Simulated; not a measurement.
Caution: the restricted solution is unstable towards spin-unrestricted or complex orbitals, so a lower solution exists and this singlet may not be the ground state.  By single points with PBE-D3(BJ)/def2-SVP this is an excited spin state. Its broken-symmetry solution at this geometry lies 0.32 eV above the relaxed state of multiplicity 3.

Species: OV0 centre in C33OH36, multiplicity 1 (charge 0, multiplicity 1).

All values below come from PBE-D3(BJ)/def2-SVP. No frequencies were computed at this level.

Input:
```yaml
crystal:
  periodic: [false, false, false]
  atoms:
    - { symbol: O, position_ang: [-0.947517, -0.970622, 0.969837] }
    - { symbol: C, position_ang: [-0.640636, 0.793029, -0.792629] }
    - { symbol: C, position_ang: [0.855522, -0.899164, -1.026467] }
    - { symbol: C, position_ang: [0.856189, 1.025549, 0.900668] }
    - { symbol: C, position_ang: [-1.75194, -1.78719, 0.050903] }
    - { symbol: C, position_ang: [-1.625299, -0.027637, -1.674217] }
    - { symbol: C, position_ang: [-1.751827, -0.052485, 1.787356] }
    - { symbol: C, position_ang: [-1.624985, 1.673989, 0.02931] }
    - { symbol: C, position_ang: [-0.016814, -1.813612, -1.831517] }
    - { symbol: C, position_ang: [-0.055595, -1.781633, 1.78003] }
    - { symbol: C, position_ang: [0.077896, 1.73924, -1.737681] }
    - { symbol: C, position_ang: [-0.016401, 1.829751, 1.815565] }
    - { symbol: C, position_ang: [1.676908, -1.713956, -0.031962] }
    - { symbol: C, position_ang: [1.772766, 0.00576, -1.815415] }
    - { symbol: C, position_ang: [1.677454, 0.030249, 1.714382] }
    - { symbol: C, position_ang: [1.773023, 1.815237, -0.004004] }
    - { symbol: C, position_ang: [-2.583552, -0.876474, -0.838207] }
    - { symbol: C, position_ang: [-2.583367, 0.837469, 0.877439] }
    - { symbol: C, position_ang: [-0.880753, -2.657488, -0.86813] }
    - { symbol: C, position_ang: [-0.876549, -0.886964, -2.677801] }
    - { symbol: C, position_ang: [-0.880471, 0.865625, 2.658481] }
    - { symbol: C, position_ang: [-0.876168, 2.676729, 0.889553] }
    - { symbol: C, position_ang: [0.826709, -2.625151, 0.860876] }
    - { symbol: C, position_ang: [0.826919, -0.863464, 2.624492] }
    - { symbol: C, position_ang: [0.905054, 0.890617, -2.69681] }
    - { symbol: C, position_ang: [0.905181, 2.697397, -0.88804] }
    - { symbol: C, position_ang: [2.567612, -0.84749, 0.846555] }
    - { symbol: C, position_ang: [2.623324, 0.887742, -0.887092] }
    - { symbol: C, position_ang: [-3.496379, 0.00018, 0.00005] }
    - { symbol: C, position_ang: [-0.010629, -3.553446, -0.002863] }
    - { symbol: C, position_ang: [-0.004415, 0.010893, -3.558534] }
    - { symbol: C, position_ang: [-0.010401, -0.000569, 3.553597] }
    - { symbol: C, position_ang: [-0.004165, 3.558351, -0.007495] }
    - { symbol: C, position_ang: [3.491114, 0.00563, -0.005928] }
    - { symbol: H, position_ang: [-2.393917, -2.433568, 0.673579] }
    - { symbol: H, position_ang: [-2.239423, 0.68997, -2.236999] }
    - { symbol: H, position_ang: [-2.393781, -0.675743, 2.433195] }
    - { symbol: H, position_ang: [-2.239029, 2.237558, -0.687741] }
    - { symbol: H, position_ang: [0.539309, -2.518199, -2.480351] }
    - { symbol: H, position_ang: [-0.676504, -2.42807, 2.425918] }
    - { symbol: H, position_ang: [-0.650642, 2.322346, -2.320039] }
    - { symbol: H, position_ang: [0.5393, 2.478169, 2.520928] }
    - { symbol: H, position_ang: [2.337097, -2.38958, -0.614966] }
    - { symbol: H, position_ang: [2.465144, -0.57918, -2.454202] }
    - { symbol: H, position_ang: [2.337962, 0.612074, 2.390763] }
    - { symbol: H, position_ang: [2.465684, 2.453681, 0.581049] }
    - { symbol: H, position_ang: [-3.181549, -1.51732, -1.497238] }
    - { symbol: H, position_ang: [-3.18123, 1.496078, 1.51883] }
    - { symbol: H, position_ang: [-1.579322, -3.267629, -1.454538] }
    - { symbol: H, position_ang: [-1.57927, -1.450758, -3.306616] }
    - { symbol: H, position_ang: [-1.578956, 1.451516, 3.269225] }
    - { symbol: H, position_ang: [-1.578962, 3.304983, 1.453895] }
    - { symbol: H, position_ang: [1.486218, -3.214724, 1.509721] }
    - { symbol: H, position_ang: [1.486186, -1.513109, 3.213498] }
    - { symbol: H, position_ang: [1.518998, 1.526999, -3.344922] }
    - { symbol: H, position_ang: [1.519158, 3.346072, -1.523835] }
    - { symbol: H, position_ang: [3.173805, -1.49807, 1.496078] }
    - { symbol: H, position_ang: [3.266548, 1.517667, -1.516474] }
    - { symbol: H, position_ang: [-4.101385, 0.642168, -0.641217] }
    - { symbol: H, position_ang: [-4.174978, -0.607815, 0.607501] }
    - { symbol: H, position_ang: [0.638128, -4.171382, -0.624339] }
    - { symbol: H, position_ang: [-0.625972, -4.218789, 0.612572] }
    - { symbol: H, position_ang: [0.608204, -0.608419, -4.218478] }
    - { symbol: H, position_ang: [-0.645579, 0.636415, -4.185645] }
    - { symbol: H, position_ang: [0.638386, 0.620312, 4.172102] }
    - { symbol: H, position_ang: [-0.625759, -0.616612, 4.21837] }
    - { symbol: H, position_ang: [0.608522, 4.21769, 0.612387] }
    - { symbol: H, position_ang: [-0.645378, 4.186056, -0.632371] }
    - { symbol: H, position_ang: [4.132485, 0.617548, 0.634411] }
    - { symbol: H, position_ang: [4.132392, -0.634228, -0.618453] }
basis:
  gaussian: { orbitals: def2-svp }
hamiltonian:
  xc: pbe
  dispersion: d3bj
relax:
  max_steps: 150
  f_tol: 0.02
scf:
  lower_state_search: light
```

Output:

```
Functional definition: PBE
7445 factors; their error is unknown
mean field evaluation 1: about -36720.9789 eV, gradient 1.4e2 eV
mean field evaluation 2: about -36077.8844 eV, gradient 5.3e2 eV
mean field evaluation 4: about -36755.5115 eV, gradient 8.1e1 eV
mean field evaluation 8: about -36776.8616 eV, gradient 5.9e0 eV
mean field evaluation 16: about -36777.0107 eV, gradient 3.2e-2 eV
mean field evaluation 32: about -36771.7380 eV, gradient 2.7e1 eV
mean field -36776.55522222 eV, -1351.5134763722 hartree, gradient 2.5e-5 eV, S^2 0.000000; 2 other end points of the search recorded, 0 dependent functions left out
reference -36776.55528512 eV, -1351.5134786835 hartree; 121, 121 occupied and 535, 535 virtual orbitals, 7445 factors
relax step   1: F+E_penalty+E_count = -36780.42175692 eV  Δ(F+E_penalty+E_count) = +0.000e0 eV  max|allowed force component| = 1.789e0 eV/Å  Δτ_max = 0.0000 Å  (90 SCF iters, accepted)
these checks for a lower state are left out or cut short: starts, cluster_reference, orbital_swaps, neighbouring_geometries, increment
7445 factors; their error is unknown
mean field -36777.43338819 eV, -1351.5457483761 hartree, gradient 4.1e-5 eV, S^2 0.000000; 0 other end points of the search recorded, 0 dependent functions left out
reference -36777.43345182 eV, -1351.5457507145 hartree; 121, 121 occupied and 535, 535 virtual orbitals, 7445 factors
relax step   2: F+E_penalty+E_count = -36781.23329488 eV  Δ(F+E_penalty+E_count) = -8.115e-1 eV  max|allowed force component| = 9.524e-1 eV/Å  Δτ_max = 0.1291 Å  (39 SCF iters, accepted)
these checks for a lower state are left out or cut short: starts, cluster_reference, orbital_swaps, neighbouring_geometries, increment
7445 factors; their error is unknown
mean field -36777.68753172 eV, -1351.5550879787 hartree, gradient 4.3e-5 eV, S^2 0.000000; 0 other end points of the search recorded, 0 dependent functions left out
reference -36777.68759583 eV, -1351.5550903347 hartree; 121, 121 occupied and 535, 535 virtual orbitals, 7445 factors
relax step   3: F+E_penalty+E_count = -36781.44581053 eV  Δ(F+E_penalty+E_count) = -2.125e-1 eV  max|allowed force component| = 5.349e-1 eV/Å  Δτ_max = 0.1162 Å  (39 SCF iters, accepted)
these checks for a lower state are left out or cut short: starts, cluster_reference, orbital_swaps, neighbouring_geometries, increment
7445 factors; their error is unknown
mean field evaluation 64: about -36777.4805 eV, gradient 2.4e-5 eV
mean field -36777.48047027 eV, -1351.5474786108 hartree, gradient 2.4e-5 eV, S^2 0.000000; 0 other end points of the search recorded, 0 dependent functions left out
reference -36777.48053491 eV, -1351.5474809864 hartree; 121, 121 occupied and 535, 535 virtual orbitals, 7445 factors
relax step   4: F+E_penalty+E_count = -36781.26115862 eV  Δ(F+E_penalty+E_count) = +1.847e-1 eV  max|allowed force component| = 1.027e0 eV/Å  Δτ_max = 0.1659 Å  (48 SCF iters, rejected (line search))
these checks for a lower state are left out or cut short: starts, cluster_reference, orbital_swaps, neighbouring_geometries, increment
7445 factors; their error is unknown
mean field -36777.76561000 eV, -1351.5579573026 hartree, gradient 2.2e-5 eV, S^2 0.000000; 0 other end points of the search recorded, 0 dependent functions left out
reference -36777.76567436 eV, -1351.5579596680 hartree; 121, 121 occupied and 535, 535 virtual orbitals, 7445 factors
relax step   5: F+E_penalty+E_count = -36781.52144790 eV  Δ(F+E_penalty+E_count) = -7.564e-2 eV  max|allowed force component| = 8.481e-2 eV/Å  Δτ_max = 0.0802 Å  (40 SCF iters, accepted)
these checks for a lower state are left out or cut short: starts, cluster_reference, orbital_swaps, neighbouring_geometries, increment
7445 factors; their error is unknown
mean field -36777.77524023 eV, -1351.5583112071 hartree, gradient 2.6e-5 eV, S^2 0.000000; 0 other end points of the search recorded, 0 dependent functions left out
reference -36777.77530472 eV, -1351.5583135768 hartree; 121, 121 occupied and 535, 535 virtual orbitals, 7445 factors
relax step   6: F+E_penalty+E_count = -36781.52755979 eV  Δ(F+E_penalty+E_count) = -6.112e-3 eV  max|allowed force component| = 4.615e-2 eV/Å  Δτ_max = 0.0332 Å  (40 SCF iters, accepted)
these checks for a lower state are left out or cut short: starts, cluster_reference, orbital_swaps, neighbouring_geometries, increment
7445 factors; their error is unknown
mean field -36777.77680903 eV, -1351.5583688592 hartree, gradient 2.7e-5 eV, S^2 0.000000; 0 other end points of the search recorded, 0 dependent functions left out
reference -36777.77687353 eV, -1351.5583712298 hartree; 121, 121 occupied and 535, 535 virtual orbitals, 7445 factors
relax step   7: F+E_penalty+E_count = -36781.52804583 eV  Δ(F+E_penalty+E_count) = -4.860e-4 eV  max|allowed force component| = 1.667e-2 eV/Å  Δτ_max = 0.0096 Å  (42 SCF iters, accepted)
7445 factors; their error is unknown
mean field evaluation 96: about -36749.9236 eV, gradient 9.2e1 eV
mean field evaluation 128: about -36765.9428 eV, gradient 5.0e1 eV
mean field -36777.77680903 eV, -1351.5583688592 hartree, gradient 2.7e-5 eV, S^2 0.000000; 3 other end points of the search recorded, 0 dependent functions left out
reference -36777.77687353 eV, -1351.5583712298 hartree; 121, 121 occupied and 535, 535 virtual orbitals, 7445 factors
Total energy: -36781.52811034 eV, -1351.6962266397 hartree
Atom 0 at    -1.016439    -1.034347     1.033428 Å, force    -0.014774     0.002339    -0.002224 eV/Å
Atom 1 at    -0.860581     0.945524    -0.944727 Å, force     0.008144    -0.004746     0.005054 eV/Å
Atom 2 at     1.008746    -1.057085    -1.122916 Å, force    -0.005394    -0.001670    -0.006506 eV/Å
Atom 3 at     1.009233     1.121946     1.058466 Å, force    -0.005721     0.006821     0.001150 eV/Å
Atom 4 at    -1.802817    -1.831846    -0.007498 Å, force     0.012362     0.008922     0.016561 eV/Å
Atom 5 at    -1.707339    -0.023886    -1.750422 Å, force    -0.009717     0.015124    -0.006032 eV/Å
Atom 6 at    -1.802659     0.005864     1.831997 Å, force     0.012352    -0.016670    -0.008944 eV/Å
Atom 7 at    -1.707102     1.750347     0.025637 Å, force    -0.009788     0.006139    -0.015207 eV/Å
Atom 8 at    -0.005329    -1.847522    -1.865044 Å, force     0.008369    -0.008274    -0.007203 eV/Å
Atom 9 at    -0.004614    -1.827118     1.825412 Å, force    -0.000980     0.005905    -0.005919 eV/Å
Atom 10 at     0.052601     1.786883    -1.785220 Å, force    -0.012629     0.004338    -0.004282 eV/Å
Atom 11 at    -0.004992     1.863281     1.849421 Å, force     0.008067     0.007510     0.008679 eV/Å
Atom 12 at     1.747423    -1.776785    -0.022179 Å, force     0.003667    -0.002346     0.003009 eV/Å
Atom 13 at     1.801513    -0.000816    -1.839762 Å, force     0.005194    -0.004162    -0.004151 eV/Å
Atom 14 at     1.747761     0.020385     1.776939 Å, force     0.003934    -0.003619     0.002599 eV/Å
Atom 15 at     1.801725     1.839638     0.002551 Å, force     0.005460     0.004287     0.003844 eV/Å
Atom 16 at    -2.624864    -0.876586    -0.855305 Å, force     0.000091     0.010452     0.001205 eV/Å
Atom 17 at    -2.624693     0.854600     0.877572 Å, force     0.000082    -0.001145    -0.010529 eV/Å
Atom 18 at    -0.873544    -2.679991    -0.879508 Å, force     0.007534    -0.004677     0.000072 eV/Å
Atom 19 at    -0.878815    -0.895069    -2.703920 Å, force     0.002428    -0.000077     0.007230 eV/Å
Atom 20 at    -0.873260     0.876983     2.680928 Å, force     0.007532    -0.000041     0.004771 eV/Å
Atom 21 at    -0.878503     2.702974     0.897693 Å, force     0.002397    -0.007179     0.000127 eV/Å
Atom 22 at     0.842728    -2.658449     0.864692 Å, force    -0.000904    -0.002542    -0.007145 eV/Å
Atom 23 at     0.842900    -0.867303     2.657649 Å, force    -0.000894     0.007095     0.002577 eV/Å
Atom 24 at     0.897941     0.887961    -2.709342 Å, force    -0.006241    -0.007078     0.006527 eV/Å
Atom 25 at     0.898074     2.710024    -0.885383 Å, force    -0.006171    -0.006528     0.007029 eV/Å
Atom 26 at     2.616568    -0.860403     0.859428 Å, force     0.000030     0.000433    -0.000420 eV/Å
Atom 27 at     2.647320     0.883058    -0.882391 Å, force    -0.003497    -0.003292     0.003379 eV/Å
Atom 28 at    -3.530779    -0.004950     0.005187 Å, force    -0.001907     0.010064    -0.010082 eV/Å
Atom 29 at    -0.010249    -3.576908    -0.000750 Å, force     0.004969    -0.006000    -0.006735 eV/Å
Atom 30 at    -0.001702     0.005380    -3.586741 Å, force    -0.003605     0.000053     0.002077 eV/Å
Atom 31 at    -0.009976    -0.002680     3.576965 Å, force     0.005013     0.006758     0.006062 eV/Å
Atom 32 at    -0.001440     3.586647    -0.001936 Å, force    -0.003573    -0.002009    -0.000031 eV/Å
Atom 33 at     3.526990     0.003611    -0.003881 Å, force     0.001182    -0.001835     0.001833 eV/Å
Atom 34 at    -2.457411    -2.490078     0.610484 Å, force    -0.003482    -0.004025     0.000475 eV/Å
Atom 35 at    -2.394880     0.592485    -2.392096 Å, force    -0.000487     0.003069     0.003689 eV/Å
Atom 36 at    -2.457246    -0.612707     2.489687 Å, force    -0.003502    -0.000445     0.003993 eV/Å
Atom 37 at    -2.394602     2.392699    -0.590086 Å, force    -0.000492    -0.003727    -0.002982 eV/Å
Atom 38 at     0.435805    -2.612487    -2.585882 Å, force     0.002730    -0.002351     0.002946 eV/Å
Atom 39 at    -0.619466    -2.486344     2.484075 Å, force    -0.000698    -0.002690     0.002632 eV/Å
Atom 40 at    -0.577189     2.445001    -2.442572 Å, force    -0.002439     0.000110    -0.000149 eV/Å
Atom 41 at     0.435858     2.583545     2.615146 Å, force     0.002869    -0.003213     0.002089 eV/Å
Atom 42 at     2.468861    -2.516216    -0.496456 Å, force    -0.003796     0.000892    -0.000978 eV/Å
Atom 43 at     2.546403    -0.484018    -2.545868 Å, force     0.000872    -0.002767     0.000280 eV/Å
Atom 44 at     2.469462     0.493466     2.516934 Å, force    -0.004082     0.001240    -0.001197 eV/Å
Atom 45 at     2.546802     2.545368     0.486045 Å, force     0.000748    -0.000403     0.002918 eV/Å
Atom 46 at    -3.238681    -1.539774    -1.503465 Å, force     0.000875     0.000893     0.001148 eV/Å
Atom 47 at    -3.238377     1.502260     1.541368 Å, force     0.000868    -0.001179    -0.000843 eV/Å
Atom 48 at    -1.578599    -3.304558    -1.474442 Å, force     0.001084     0.000968     0.000927 eV/Å
Atom 49 at    -1.570450    -1.489550    -3.343916 Å, force    -0.000112     0.001509    -0.001181 eV/Å
Atom 50 at    -1.578232     1.471353     3.306142 Å, force     0.001104    -0.000954    -0.001066 eV/Å
Atom 51 at    -1.570148     3.342398     1.492784 Å, force    -0.000058     0.001214    -0.001535 eV/Å
Atom 52 at     1.491398    -3.265903     1.534919 Å, force    -0.000538     0.000988    -0.000287 eV/Å
Atom 53 at     1.491461    -1.538241     3.264447 Å, force    -0.000536     0.000350    -0.001074 eV/Å
Atom 54 at     1.532337     1.532728    -3.357329 Å, force    -0.001102     0.000583    -0.000345 eV/Å
Atom 55 at     1.532482     3.358568    -1.529582 Å, force    -0.001150     0.000398    -0.000558 eV/Å
Atom 56 at     3.237698    -1.515173     1.513357 Å, force     0.001406     0.000214    -0.000194 eV/Å
Atom 57 at     3.289606     1.525818    -1.524577 Å, force     0.001127    -0.000078     0.000052 eV/Å
Atom 58 at    -4.161905     0.640380    -0.639439 Å, force    -0.001845     0.000226    -0.000245 eV/Å
Atom 59 at    -4.212144    -0.627022     0.626706 Å, force     0.000166     0.000195    -0.000179 eV/Å
Atom 60 at     0.644575    -4.212105    -0.632902 Å, force     0.000150    -0.000842     0.000502 eV/Å
Atom 61 at    -0.637605    -4.254297     0.620266 Å, force    -0.000038    -0.000352    -0.000083 eV/Å
Atom 62 at     0.626580    -0.622628    -4.255140 Å, force    -0.001027    -0.001230    -0.000179 eV/Å
Atom 63 at    -0.644846     0.633780    -4.240075 Å, force    -0.000756    -0.000237    -0.000914 eV/Å
Atom 64 at     0.644920     0.628849     4.212713 Å, force     0.000131    -0.000540     0.000834 eV/Å
Atom 65 at    -0.637326    -0.624294     4.253814 Å, force    -0.000048     0.000089     0.000320 eV/Å
Atom 66 at     0.626925     4.254400     0.626677 Å, force    -0.001042     0.000184     0.001227 eV/Å
Atom 67 at    -0.644589     4.240627    -0.629661 Å, force    -0.000756     0.000896     0.000233 eV/Å
Atom 68 at     4.185265     0.628461     0.640188 Å, force     0.000432    -0.000445     0.000919 eV/Å
Atom 69 at     4.185124    -0.639952    -0.629404 Å, force     0.000408    -0.000894     0.000433 eV/Å
Dipole moment:    -1.017129    -0.621457     0.619859 e Å
```

Cost: about 40 core-minutes (a rough figure).
